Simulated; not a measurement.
The same path of CH5BN2O (10 atoms, charge 0, multiplicity 1) was run 3 times with different band settings. The coordinate that changes most is the dihedral H7–N1–B2–N3.

All numbers below come from RKS PBE0-D4/6-31G*.

Relaxed end points:

```xyz
10
Properties=species:S:1:pos:R:3
N -0.117 1.076 1.542
B -0.504 0.201 0.518
N 0.452 -0.209 -0.488
C 0.198 -1.063 -1.537
O -0.859 -1.598 -1.773
H 0.806 1.467 1.656
H -0.768 1.373 2.250
H -1.621 -0.210 0.469
H 1.404 0.135 -0.460
H 1.093 -1.222 -2.174
```

```xyz
10
Properties=species:S:1:pos:R:3
N -0.117 1.076 1.542
B -0.504 0.200 0.520
N 0.452 -0.209 -0.488
C 0.197 -1.062 -1.537
O -0.860 -1.597 -1.775
H -0.767 1.372 2.251
H 0.805 1.470 1.654
H -1.619 -0.214 0.472
H 1.403 0.135 -0.461
H 1.092 -1.221 -2.174
```

Common settings: movable images 7; climbing image yes; optimiser quadratic models (default); start path IDPP; force threshold 0.05 eV/Å; end points relaxed.

| run | spring | iteration limit |
| --- | --- | --- |
| 1 | 5.0 eV/Å² | 60 |
| 2 | 5.0 eV/Å² | 10 |
| 3 | 20.0 eV/Å² | 60 |

(1) What does each run give, and how far can it be trusted?

## Answers

(1) Run 1: converged after 9 iterations, highest image 0.800 eV above the first end. A vibrational analysis at the climbing image gives one clearly imaginary mode, 474i cm⁻¹: a first-order saddle point.
Run 2: converged after 9 iterations, highest image 0.800 eV above the first end. Another band between the same ends (7 images) ends at a top of the same energy, where a vibrational analysis finds 1 clearly imaginary mode.
Run 3: converged after 9 iterations, highest image 0.800 eV above the first end. Another band between the same ends (7 images) ends at a top of the same energy, where a vibrational analysis finds 1 clearly imaginary mode.

Wall times: PBE0-D4/6-31G* relaxation (2 runs, 10 atoms), 31 to 37 s each; PBE0-D4/6-31G* vibrational analysis, 85 s; PBE0-D4/6-31G* path search (3 runs, 10 atoms), 2.3 to 2.4 min each. They ran on one thread of Intel Xeon 6975P-C (Granite Rapids). Launch command: `dft run input.yaml --threads 1 --pin off --max-ram 2048MiB --backend cpu --events-out ev --progress --plain --runs-dir out`. Each time covers all that its run computed. The hosts were shared, and the program was a development build.
